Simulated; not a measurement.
Cf1.75+, configuration [Rn] 5f8.75 7s1.5 (fractional occupations, a model configuration). Calculated with a radial shooting solver on a logarithmic mesh with Libxc functionals: Dirac Kohn-Sham, PBE, spin-unpolarised, spherical densities, finite nucleus; open shells are shared between the two j in proportion to 2j + 1; Fermi nuclear charge, rms radius 5.84 fm (estimated from 0.836 A^(1/3) + 0.57 fm).

Normalised radial functions P(r) = r R(r) (large component), r in bohr:

r,5d5/2,6p1/2
0.0006011,0.0000,0.0104
0.0008212,0.0000,0.0136
0.001122,0.0000,0.0178
0.001533,0.0001,0.0235
0.002111,0.0002,0.0315
0.002884,0.0004,0.0423
0.00394,0.0010,0.0571
0.005382,0.0024,0.0770
0.007412,0.0057,0.1039
0.01013,0.0131,0.1356
0.01383,0.0288,0.1685
0.0189,0.0608,0.1917
0.02582,0.1212,0.1845
0.03555,0.2256,0.1176
0.04857,0.3674,-0.0192
0.06636,0.5032,-0.1872
0.09066,0.5160,-0.2656
0.1248,0.2462,-0.1096
0.1706,-0.2883,0.2198
0.233,-0.7271,0.3632
0.3183,-0.5347,0.0201
0.4384,0.3651,-0.4823
0.5989,1.1877,-0.3843
0.8182,1.2530,0.3442
1.118,0.7429,0.9379
1.539,0.2546,0.9012
2.103,0.0504,0.4955
2.873,0.0049,0.1625
3.925,0.0002,0.0292
5.405,0.0000,0.0022
7.384,0.0000,0.0001
10.09,0.0000,0.0000

5d5/2: eigenvalue -141.50 eV, 2 radial nodes at r = 0.146, 0.391 bohr, <r> = 0.784 bohr, 90 % of the charge inside 1.14 bohr. 6p1/2: eigenvalue -52.529 eV, 4 radial nodes at r = 0.0468, 0.139, 0.322, 0.717 bohr, <r> = 1.43 bohr, 90 % of the charge inside 2.05 bohr.

Timing: the calculation behind this took 0.19 s on one thread (processor not recorded).
